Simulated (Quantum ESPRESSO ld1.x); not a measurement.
Species: Cm2+. Configuration: [Rn] 5f7 7p1 (not the ground configuration). Method: scalar-relativistic Kohn-Sham, relativistic LDA (MacDonald-Vosko exchange, VWN5 correlation), spin-unpolarised, spherical densities, point nucleus; computed with ld1.x of Quantum ESPRESSO 7.5.

Normalised radial functions P(r) = r R(r), r in bohr:

```
   r/bohr * 4f, o 5d (the largest magnitude, 1.83, reaches the edge; | marks zero, & curves that meet)
 0.003063                             &
 0.004218                             &
 0.005809                             &
    0.008                             &
  0.01111                             &
  0.01529                             *o
  0.02106                             *o
    0.029                             * o
  0.03994                             |*  o
    0.055                             | *   o
  0.07575                             |    *  o
   0.1052                             |     o   *
   0.1448                             o                *
   0.1994                     o       |                       *
   0.2746                  o          |                          *
   0.3782                           o |                      *
   0.5208                             |           o*
    0.723                             |    *             o
   0.9957                             |*             o
    1.371                             *     o
    1.888                             * o
      2.6                             &
    3.581                             &
    4.971                             &
    6.846                             &
    9.428                             &
    12.98                             &
```

4f: eigenvalue -488.19 eV, 0 radial nodes, <r> = 0.328 bohr, 90 % of the charge inside 0.505 bohr. 5d: eigenvalue -138.08 eV, 2 radial nodes at r = 0.148, 0.399 bohr, <r> = 0.805 bohr, 90 % of the charge inside 1.17 bohr.

Cost: the run behind this took 0.88 s of wall time on one thread (processor not recorded).
